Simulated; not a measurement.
A run for the program: U-B3LYP/def2-TZVPP on H6InN (SMILES N.[InH3]), a point of a bond scan (R = 1.915 Å). Elements past Kr take the def2 small-core potentials; no spin–orbit coupling.

Input:
```yaml
crystal:
  periodic: [false, false, false]
  atoms:
    - {symbol: In, position_ang: [-0.31955275, -0.04954558, 0.23611155]}
    - {symbol: H, position_ang: [0.62584776, -0.87783450, 1.68147941]}
    - {symbol: H, position_ang: [-0.72353603, 1.64023886, 0.35273930]}
    - {symbol: H, position_ang: [-1.21100691, -1.05393768, -0.87234772]}
    - {symbol: N, position_ang: [1.61916781, 0.25104651, -1.19637280]}
    - {symbol: H, position_ang: [1.35600044, 0.69551979, -2.06912962]}
    - {symbol: H, position_ang: [2.04781425, -0.64205645, -1.41350722]}
    - {symbol: H, position_ang: [2.31473594, 0.83317866, -0.74269321]}
basis:
  gaussian:
    orbitals: def2-TZVPP
hamiltonian:
  xc: {name: B3LYP}
magnetization: {spin_polarized: true, initial_magnetization: 0}
```

Question: Predict the final total energy.

Answer: -248.5767 hartree.

Question: How many basis functions does it have, and what does it roughly cost on one machine?

Answer: 165 functions; about 5 core-seconds (a rough figure).
